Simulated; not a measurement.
These are PBE0-D3(BJ)/def2-SVPD // PBE-D3(BJ)/def2-SVP values and carry that method's errors. All species are isolated molecules in the gas phase. One relaxed conformer stands for a flexible species; it need not be the lowest.

Reference species: diberyllocene Be2Cp2 (neutral, multiplicity 1).

```yaml
LUMO: 0.60 eV
HOMO: -5.36 eV
HOMO–LUMO gap: 5.96 eV
```

After one change: the LUMO decreases by 0.70 eV; the HOMO drops by 1.28 eV; the HOMO–LUMO gap rises by 0.58 eV.

### Question
What was changed between the two runs? The new species is one of these.
A) Mg2Cp2
B) Fe(P5)2
C) Zn2Cp2
D) dilithium stannole Li2[C4H4Sn]

### Answer
C, Zn2Cp2
